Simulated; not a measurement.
def2 core potentials replace the inner electrons of Sn.

Species: adamantane-like cage (HSn)3(n-butylSn)S6 (charge 0, multiplicity 1).

All values below come from PBE0-D3(BJ)/def2-SVP. No frequencies were computed at this level.

Input:
```yaml
crystal:
  periodic: [false, false, false]
  atoms:
    - { symbol: Sn, position_ang: [0.114515, -0.460213, -0.517128] }
    - { symbol: Sn, position_ang: [-0.044914, -3.273487, -3.288697] }
    - { symbol: Sn, position_ang: [-2.736934, -0.496985, -3.257052] }
    - { symbol: Sn, position_ang: [-2.721128, -3.206041, -0.50084] }
    - { symbol: S, position_ang: [1.474965, -1.922567, -1.970288] }
    - { symbol: S, position_ang: [-1.338623, 0.963748, -1.91802] }
    - { symbol: S, position_ang: [-1.313562, -1.854216, 0.935665] }
    - { symbol: S, position_ang: [-4.211754, -1.833964, -1.853949] }
    - { symbol: S, position_ang: [-1.410721, -4.720955, -1.886157] }
    - { symbol: S, position_ang: [-1.417919, -1.896442, -4.751164] }
    - { symbol: H, position_ang: [0.901409, -4.300687, -4.292799] }
    - { symbol: H, position_ang: [-3.735863, 0.490183, -4.250186] }
    - { symbol: H, position_ang: [-3.718021, -4.175414, 0.511555] }
    - { symbol: C, position_ang: [1.421928, 0.811657, 0.775777] }
    - { symbol: C, position_ang: [0.683515, 1.29874, 1.990704] }
    - { symbol: C, position_ang: [1.61665, 2.076013, 2.928345] }
    - { symbol: C, position_ang: [2.096468, 3.395195, 2.337379] }
    - { symbol: H, position_ang: [2.267949, 0.177949, 1.029678] }
    - { symbol: H, position_ang: [1.748227, 1.617851, 0.125886] }
    - { symbol: H, position_ang: [-0.144326, 1.94557, 1.695102] }
    - { symbol: H, position_ang: [0.272824, 0.449338, 2.540692] }
    - { symbol: H, position_ang: [1.067024, 2.276688, 3.849811] }
    - { symbol: H, position_ang: [2.474933, 1.450455, 3.180816] }
    - { symbol: H, position_ang: [2.655068, 3.954724, 3.083602] }
    - { symbol: H, position_ang: [2.747488, 3.232393, 1.482524] }
    - { symbol: H, position_ang: [1.250802, 4.000265, 2.018746] }
basis:
  gaussian: { orbitals: def2-svp }
hamiltonian:
  xc: pbe0
  dispersion: d3bj
relax:
  max_steps: 150
```

Output:

```
[...]
relax step  14: F+E_penalty+E_count = -92642.22374389 eV  Δ(F+E_penalty+E_count) = -6.191e-4 eV  max|allowed force component| = 2.948e-2 eV/Å  Δτ_max = 0.0454 Å  (30 SCF iters, accepted)
these checks for a lower state are left out or cut short: starts, cluster_reference, orbital_swaps, neighbouring_geometries, increment
3817 factors; integrals over basis functions are off by at most 2.5e-4 eV
mean field -92640.78613861 eV, -3404.4860964138 hartree, gradient 1.8e-5 eV, S^2 0.000000; 0 other end points of the search recorded, 0 dependent functions left out
reference -92640.78619384 eV, -3404.4860984434 hartree; 110, 110 occupied and 218, 218 virtual orbitals, 3817 factors
relax step  15: F+E_penalty+E_count = -92642.22360289 eV  Δ(F+E_penalty+E_count) = +1.410e-4 eV  max|allowed force component| = 6.394e-2 eV/Å  Δτ_max = 0.0574 Å  (30 SCF iters, rejected (line search))
these checks for a lower state are left out or cut short: starts, cluster_reference, orbital_swaps, neighbouring_geometries, increment
3817 factors; integrals over basis functions are off by at most 2.5e-4 eV
mean field -92640.78574235 eV, -3404.4860818513 hartree, gradient 1.8e-5 eV, S^2 0.000000; 0 other end points of the search recorded, 0 dependent functions left out
reference -92640.78579759 eV, -3404.4860838816 hartree; 110, 110 occupied and 218, 218 virtual orbitals, 3817 factors
relax step  16: F+E_penalty+E_count = -92642.22393453 eV  Δ(F+E_penalty+E_count) = -1.906e-4 eV  max|allowed force component| = 1.985e-2 eV/Å  Δτ_max = 0.0282 Å  (31 SCF iters, accepted)
these checks for a lower state are left out or cut short: starts, cluster_reference, orbital_swaps, neighbouring_geometries, increment
3817 factors; integrals over basis functions are off by at most 2.5e-4 eV
mean field evaluation 128: about -92640.7845 eV, gradient 1.9e-5 eV
mean field -92640.78452925 eV, -3404.4860372708 hartree, gradient 2.0e-5 eV, S^2 0.000000; 0 other end points of the search recorded, 0 dependent functions left out
reference -92640.78458441 eV, -3404.4860392979 hartree; 110, 110 occupied and 218, 218 virtual orbitals, 3817 factors
relax step  17: F+E_penalty+E_count = -92642.22299812 eV  Δ(F+E_penalty+E_count) = +9.364e-4 eV  max|allowed force component| = 5.322e-2 eV/Å  Δτ_max = 0.0939 Å  (30 SCF iters, rejected (line search))
these checks for a lower state are left out or cut short: starts, cluster_reference, orbital_swaps, neighbouring_geometries, increment
3817 factors; integrals over basis functions are off by at most 2.5e-4 eV
mean field -92640.78451441 eV, -3404.4860367255 hartree, gradient 1.8e-5 eV, S^2 0.000000; 0 other end points of the search recorded, 0 dependent functions left out
reference -92640.78456954 eV, -3404.4860387516 hartree; 110, 110 occupied and 218, 218 virtual orbitals, 3817 factors
relax step  18: F+E_penalty+E_count = -92642.22297181 eV  Δ(F+E_penalty+E_count) = +9.627e-4 eV  max|allowed force component| = 5.898e-2 eV/Å  Δτ_max = 0.0469 Å  (30 SCF iters, rejected (line search))
these checks for a lower state are left out or cut short: starts, cluster_reference, orbital_swaps, neighbouring_geometries, increment
3817 factors; integrals over basis functions are off by at most 2.5e-4 eV
mean field -92640.78544551 eV, -3404.4860709428 hartree, gradient 1.7e-5 eV, S^2 0.000000; 0 other end points of the search recorded, 0 dependent functions left out
reference -92640.78550080 eV, -3404.4860729747 hartree; 110, 110 occupied and 218, 218 virtual orbitals, 3817 factors
relax step  19: F+E_penalty+E_count = -92642.22297266 eV  Δ(F+E_penalty+E_count) = +9.619e-4 eV  max|allowed force component| = 5.400e-2 eV/Å  Δτ_max = 0.0223 Å  (31 SCF iters, rejected (line search))
these checks for a lower state are left out or cut short: starts, cluster_reference, orbital_swaps, neighbouring_geometries, increment
3817 factors; integrals over basis functions are off by at most 2.5e-4 eV
mean field -92640.78611812 eV, -3404.4860956608 hartree, gradient 2.5e-5 eV, S^2 0.000000; 0 other end points of the search recorded, 0 dependent functions left out
reference -92640.78617336 eV, -3404.4860976906 hartree; 110, 110 occupied and 218, 218 virtual orbitals, 3817 factors
relax step  20: F+E_penalty+E_count = -92642.22432786 eV  Δ(F+E_penalty+E_count) = -3.933e-4 eV  max|allowed force component| = 9.211e-3 eV/Å  Δτ_max = 0.0108 Å  (25 SCF iters, accepted)
these checks for a lower state are left out or cut short: starts, cluster_reference, orbital_swaps, neighbouring_geometries, increment
3817 factors; integrals over basis functions are off by at most 2.5e-4 eV
mean field -92640.78629392 eV, -3404.4861021214 hartree, gradient 1.8e-5 eV, S^2 0.000000; 0 other end points of the search recorded, 0 dependent functions left out
reference -92640.78634909 eV, -3404.4861041487 hartree; 110, 110 occupied and 218, 218 virtual orbitals, 3817 factors
relax step  21: F+E_penalty+E_count = -92642.22462004 eV  Δ(F+E_penalty+E_count) = -2.922e-4 eV  max|allowed force component| = 1.029e-2 eV/Å  Δτ_max = 0.0473 Å  (30 SCF iters, accepted)
these checks for a lower state are left out or cut short: starts, cluster_reference, orbital_swaps, neighbouring_geometries, increment
3817 factors; integrals over basis functions are off by at most 2.5e-4 eV
mean field evaluation 160: about -92640.7865 eV, gradient 2.3e-4 eV
mean field -92640.78651700 eV, -3404.4861103194 hartree, gradient 1.8e-5 eV, S^2 0.000000; 0 other end points of the search recorded, 0 dependent functions left out
reference -92640.78657212 eV, -3404.4861123448 hartree; 110, 110 occupied and 218, 218 virtual orbitals, 3817 factors
relax step  22: F+E_penalty+E_count = -92642.22474935 eV  Δ(F+E_penalty+E_count) = -1.293e-4 eV  max|allowed force component| = 2.010e-2 eV/Å  Δτ_max = 0.0403 Å  (30 SCF iters, accepted)
these checks for a lower state are left out or cut short: starts, cluster_reference, orbital_swaps, neighbouring_geometries, increment
3817 factors; integrals over basis functions are off by at most 2.5e-4 eV
mean field -92640.78671985 eV, -3404.4861177738 hartree, gradient 8.5e-6 eV, S^2 0.000000; 0 other end points of the search recorded, 0 dependent functions left out
reference -92640.78677495 eV, -3404.4861197986 hartree; 110, 110 occupied and 218, 218 virtual orbitals, 3817 factors
relax step  23: F+E_penalty+E_count = -92642.22486843 eV  Δ(F+E_penalty+E_count) = -1.191e-4 eV  max|allowed force component| = 1.396e-2 eV/Å  Δτ_max = 0.0154 Å  (25 SCF iters, accepted)
these checks for a lower state are left out or cut short: starts, cluster_reference, orbital_swaps, neighbouring_geometries, increment
3817 factors; integrals over basis functions are off by at most 2.5e-4 eV
mean field -92640.78690485 eV, -3404.4861245725 hartree, gradient 1.8e-5 eV, S^2 0.000000; 0 other end points of the search recorded, 0 dependent functions left out
reference -92640.78695993 eV, -3404.4861265967 hartree; 110, 110 occupied and 218, 218 virtual orbitals, 3817 factors
relax step  24: F+E_penalty+E_count = -92642.22500867 eV  Δ(F+E_penalty+E_count) = -1.402e-4 eV  max|allowed force component| = 1.013e-2 eV/Å  Δτ_max = 0.0351 Å  (31 SCF iters, accepted)
these checks for a lower state are left out or cut short: starts, cluster_reference, orbital_swaps, neighbouring_geometries, increment
3817 factors; integrals over basis functions are off by at most 2.5e-4 eV
mean field -92640.78693241 eV, -3404.4861255852 hartree, gradient 2.7e-5 eV, S^2 0.000000; 0 other end points of the search recorded, 0 dependent functions left out
reference -92640.78698748 eV, -3404.4861276092 hartree; 110, 110 occupied and 218, 218 virtual orbitals, 3817 factors
relax step  25: F+E_penalty+E_count = -92642.22503837 eV  Δ(F+E_penalty+E_count) = -2.970e-5 eV  max|allowed force component| = 9.673e-3 eV/Å  Δτ_max = 0.0134 Å  (24 SCF iters, accepted)
these checks for a lower state are left out or cut short: starts, cluster_reference, orbital_swaps, neighbouring_geometries, increment
3817 factors; integrals over basis functions are off by at most 2.5e-4 eV
mean field -92640.78703761 eV, -3404.4861294513 hartree, gradient 1.8e-5 eV, S^2 0.000000; 0 other end points of the search recorded, 0 dependent functions left out
reference -92640.78709272 eV, -3404.4861314768 hartree; 110, 110 occupied and 218, 218 virtual orbitals, 3817 factors
relax step  26: F+E_penalty+E_count = -92642.22491856 eV  Δ(F+E_penalty+E_count) = +1.198e-4 eV  max|allowed force component| = 1.920e-2 eV/Å  Δτ_max = 0.0272 Å  (31 SCF iters, rejected (line search))
these checks for a lower state are left out or cut short: starts, cluster_reference, orbital_swaps, neighbouring_geometries, increment
3817 factors; integrals over basis functions are off by at most 2.5e-4 eV
mean field evaluation 192: about -92640.7866 eV, gradient 1.4e-3 eV
mean field -92640.78661845 eV, -3404.4861140476 hartree, gradient 1.2e-5 eV, S^2 0.000000; 0 other end points of the search recorded, 0 dependent functions left out
reference -92640.78667352 eV, -3404.4861160714 hartree; 110, 110 occupied and 218, 218 virtual orbitals, 3817 factors
relax step  27: F+E_penalty+E_count = -92642.22501540 eV  Δ(F+E_penalty+E_count) = +2.297e-5 eV  max|allowed force component| = 1.335e-2 eV/Å  Δτ_max = 0.0134 Å  (25 SCF iters, rejected (line search))
these checks for a lower state are left out or cut short: starts, cluster_reference, orbital_swaps, neighbouring_geometries, increment
3817 factors; integrals over basis functions are off by at most 2.5e-4 eV
mean field -92640.78675425 eV, -3404.4861190381 hartree, gradient 1.2e-5 eV, S^2 0.000000; 0 other end points of the search recorded, 0 dependent functions left out
reference -92640.78680934 eV, -3404.4861210628 hartree; 110, 110 occupied and 218, 218 virtual orbitals, 3817 factors
relax step  28: F+E_penalty+E_count = -92642.22499111 eV  Δ(F+E_penalty+E_count) = +4.725e-5 eV  max|allowed force component| = 1.208e-2 eV/Å  Δτ_max = 0.0065 Å  (25 SCF iters, rejected (line search))
these checks for a lower state are left out or cut short: starts, cluster_reference, orbital_swaps, neighbouring_geometries, increment
3817 factors; integrals over basis functions are off by at most 2.5e-4 eV
mean field -92640.78684039 eV, -3404.4861222037 hartree, gradient 7.6e-5 eV, S^2 0.000000; 0 other end points of the search recorded, 0 dependent functions left out
reference -92640.78689547 eV, -3404.4861242278 hartree; 110, 110 occupied and 218, 218 virtual orbitals, 3817 factors
relax step  29: F+E_penalty+E_count = -92642.22506836 eV  Δ(F+E_penalty+E_count) = -2.999e-5 eV  max|allowed force component| = 2.429e-3 eV/Å  Δτ_max = 0.0032 Å  (22 SCF iters, accepted)
3817 factors; integrals over basis functions are off by at most 2.5e-4 eV
mean field evaluation 224: about -92640.7868 eV, gradient 4.2e-5 eV
mean field -92640.78684039 eV, -3404.4861222038 hartree, gradient 7.6e-5 eV, S^2 0.000000; 1 other end points of the search recorded, 0 dependent functions left out
reference -92640.78689547 eV, -3404.4861242278 hartree; 110, 110 occupied and 218, 218 virtual orbitals, 3817 factors
Total energy: -92642.22512344 eV, -3404.5389781307 hartree
Atom 0 at     0.137348    -0.598995    -0.436920 Å, force    -0.001199    -0.001015    -0.000809 eV/Å
Atom 1 at    -0.027250    -3.092472    -3.321711 Å, force    -0.000172    -0.000315     0.000815 eV/Å
Atom 2 at    -2.705000    -0.406368    -2.987387 Å, force     0.000799    -0.000276    -0.000127 eV/Å
Atom 3 at    -2.580580    -3.286679    -0.503993 Å, force    -0.000179     0.000691     0.000030 eV/Å
Atom 4 at     1.539041    -1.853955    -1.963223 Å, force     0.000482    -0.000137    -0.000271 eV/Å
Atom 5 at    -1.288928     0.976530    -1.608327 Å, force    -0.000110     0.000543    -0.000173 eV/Å
Atom 6 at    -1.157880    -2.056836     1.007250 Å, force     0.000202    -0.000298     0.000330 eV/Å
Atom 7 at    -4.133803    -1.849711    -1.674720 Å, force    -0.000203    -0.000496     0.000475 eV/Å
Atom 8 at    -1.311389    -4.676780    -2.022847 Å, force     0.000457    -0.000108    -0.000235 eV/Å
Atom 9 at    -1.442124    -1.641322    -4.639942 Å, force    -0.000328     0.000412    -0.000277 eV/Å
Atom 10 at     0.893733    -4.007613    -4.428648 Å, force     0.000005     0.000228    -0.000195 eV/Å
Atom 11 at    -3.738550     0.638935    -3.853576 Å, force    -0.000057     0.000104     0.000279 eV/Å
Atom 12 at    -3.523467    -4.345676     0.445000 Å, force     0.000036    -0.000077     0.000165 eV/Å
Atom 13 at     1.379429     0.575435     0.854702 Å, force     0.001175     0.000008     0.001460 eV/Å
Atom 14 at     0.554743     1.355571     1.871488 Å, force     0.001037     0.000740     0.000079 eV/Å
Atom 15 at     1.399910     2.194147     2.830629 Å, force     0.002214     0.002288     0.000850 eV/Å
Atom 16 at     2.185067     3.312729     2.162735 Å, force    -0.002125    -0.002429     0.001659 eV/Å
Atom 17 at     2.078275    -0.126023     1.338618 Å, force    -0.000844     0.001101    -0.000840 eV/Å
Atom 18 at     1.966052     1.229471     0.191224 Å, force    -0.000332    -0.000315     0.000136 eV/Å
Atom 19 at    -0.157091     2.016511     1.345302 Å, force     0.000767    -0.000562     0.000159 eV/Å
Atom 20 at    -0.062886     0.655393     2.459001 Å, force    -0.000339     0.000639    -0.000893 eV/Å
Atom 21 at     0.728311     2.624215     3.592686 Å, force     0.001119    -0.001047    -0.002411 eV/Å
Atom 22 at     2.090001     1.528501     3.379003 Å, force    -0.002334     0.001896    -0.001290 eV/Å
Atom 23 at     2.726161     3.917749     2.905553 Å, force     0.000513    -0.000918     0.000241 eV/Å
Atom 24 at     2.933391     2.927184     1.452727 Å, force    -0.001332     0.000254     0.000339 eV/Å
Atom 25 at     1.517485     3.989857     1.605378 Å, force     0.000747    -0.000911     0.000506 eV/Å
Dipole moment:     0.214661     0.244874     0.269005 e Å
```

Cost: roughly 60 core-minutes.
